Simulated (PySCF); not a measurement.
Compound: [PtMe(CO)3]-, C₄H₃O₃Pt (charge -1 and singlet state).
Structure used (PBE0-D3(BJ)/def2-SVP), in Å, numbered top down from 1:
```xyz
11
C4H3O3Pt angstrom
Pt     0.0345   -0.0088   -0.6824
C     -0.0203   -0.0052    1.5396
H     -1.0554    0.0759    1.9070
H      0.5529    0.8429    1.9460
H      0.4132   -0.9329    1.9456
C      1.9348   -0.0131   -0.9883
O      3.0887   -0.0130   -1.0997
C     -0.9136    1.6200   -1.0614
O     -1.5057    2.6050   -1.2119
C     -0.9181   -1.6365   -1.0560
O     -1.5130   -2.6197   -1.2076
```

Theory: PySCF 2.14.0, PBE0-D3(BJ)/def2-SVP geometry optimisation, gas phase, def2 core potentials past Kr.

Which atoms are bound to Pt1, and at what distances?

4 atoms: C8 1.922 Å, C10 1.923 Å, C6 1.925 Å, C2 2.223 Å. The nearest atom not counted as bound is H3, at 2.81 Å (others tie with it).

List the angles at Pt1.

| angle | degrees | distance of the outer atoms (Å) |
| --- | --- | --- |
| C6–Pt1–C8 | 117.2 | 3.28 |
| C6–Pt1–C10 | 117.2 | 3.28 |
| C8–Pt1–C10 | 115.8 | 3.26 |
| C2–Pt1–C8 | 100.6 | 3.19 |
| C2–Pt1–C10 | 100.6 | 3.19 |
| C2–Pt1–C6 | 100.6 | 3.20 |

What is the shape at Pt1?

Distorted tetrahedral: angles from 100.6° to 117.2°; τ4 = (360° − α − β)/141° = 0.89 with α and β the two widest (0 for a square, 1 for a tetrahedron). The Pt–C distances aren't all alike: 1.922 to 2.223 Å.

What are the other bond lengths?

C2–H3, C2–H4, C2–H5 1.101 Å; C6–O7, C8–O9, C10–O11 1.159 Å.

Give some angles away from the centre.

Pt1–C6–O7 176.4°.

Point group: near C3v, missed by 0.15 Å at most; the miss may be what the optimiser left on a soft mode (C3 holds within 0.08 Å). Charge -1, singlet. The geometry's basis has no diffuse functions, a weakness for an anion. No PBE0-D3(BJ)/def2-SVP frequencies stand behind this structure, so it isn't proved a minimum.

On an Intel Xeon Platinum 8488C with one thread, shared host, this took 1.7 min of wall time and 0.55 GiB of memory at its peak. That covers the optimisation of the geometry.
